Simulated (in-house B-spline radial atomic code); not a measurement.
Radial electron density of Lr VIII (Lr7+), [Rn] 5f10. Level of theory: scalar-relativistic (X2C) BP86, spin-polarised, spherical fractional occupations, Fermi nucleus of rms radius 5.94651 fm; calculated with a radial B-spline atomic code at the basis-set limit.

One-electron X2C: radii and densities carry no picture-change correction, so inner-shell <1/r> comes out high (for 1s by about 2 % at Z = 33, 5 % at 54, 10 % at 75, 30 % at 118) and <r> low.

Columns: r (bohr), 4πr²n(r) (electrons per bohr), bar.

```
0.000194    13.44 ###
0.000241    17.25 ####
0.000298    21.79 #####
 0.00037    27.39 ######
0.000458    34.07 #######
0.000568    42.14 #########
0.000704     51.7 ###########
0.000872    62.86 #############
 0.00108    75.71 ################
 0.00134    90.31 ###################
 0.00166    106.2 ######################
 0.00206    122.9 ##########################
 0.00255    139.3 #############################
 0.00316    154.2 ################################
 0.00392    165.7 ###################################
 0.00486      172 ####################################
 0.00602    171.4 ####################################
 0.00746    163.9 ##################################
 0.00925    151.3 ################################
  0.0115    138.6 #############################
  0.0142    133.3 ############################
  0.0176    141.7 ##############################
  0.0218    164.8 ###################################
   0.027    193.4 ########################################
  0.0335    210.1 ############################################
  0.0415    201.7 ##########################################
  0.0515    176.3 #####################################
  0.0638      164 ##################################
  0.0791    182.7 ######################################
   0.098    205.5 ###########################################
   0.121    189.7 ########################################
   0.151    145.8 ###############################
   0.187    135.4 ############################
   0.231    154.2 ################################
   0.287    139.7 #############################
   0.355    89.71 ###################
    0.44    59.71 #############
   0.546    57.17 ############
   0.676    50.08 ##########
   0.838    34.99 #######
    1.04    22.98 #####
    1.29    14.11 ###
     1.6     6.58 #
    1.98    1.988 
    2.45   0.3408 
    3.04  0.02849 
    3.77 0.001045 
    4.67 1.325e-05
```

On this grid the curve has 4 maxima, near 0.00486, 0.0335, 0.098, 0.231 bohr.

The 6p up radial function P(r) = rR(r), positive near the nucleus:

```json
{"r (bohr)": "0.000241", "P": "0.001105"}
{"r (bohr)": "0.00037", "P": "0.001904"}
{"r (bohr)": "0.000568", "P": "0.00327"}
{"r (bohr)": "0.000872", "P": "0.005663"}
{"r (bohr)": "0.00134", "P": "0.009937"}
{"r (bohr)": "0.00206", "P": "0.01761"}
{"r (bohr)": "0.00316", "P": "0.03118"}
{"r (bohr)": "0.00486", "P": "0.0548"}
{"r (bohr)": "0.00746", "P": "0.093"}
{"r (bohr)": "0.0115", "P": "0.1482"}
{"r (bohr)": "0.0176", "P": "0.206"}
{"r (bohr)": "0.027", "P": "0.2207"}
{"r (bohr)": "0.0415", "P": "0.1083"}
{"r (bohr)": "0.0638", "P": "-0.15"}
{"r (bohr)": "0.098", "P": "-0.291"}
{"r (bohr)": "0.151", "P": "0.06159"}
{"r (bohr)": "0.231", "P": "0.4047"}
{"r (bohr)": "0.355", "P": "-0.1764"}
{"r (bohr)": "0.546", "P": "-0.5369"}
{"r (bohr)": "0.838", "P": "0.4753"}
{"r (bohr)": "1.29", "P": "1.051"}
{"r (bohr)": "1.98", "P": "0.4934"}
{"r (bohr)": "3.04", "P": "0.06223"}
{"r (bohr)": "4.67", "P": "0.001335"}
```

Cost: the calculation behind this took 0.19 s of wall time on one thread (processor not recorded).
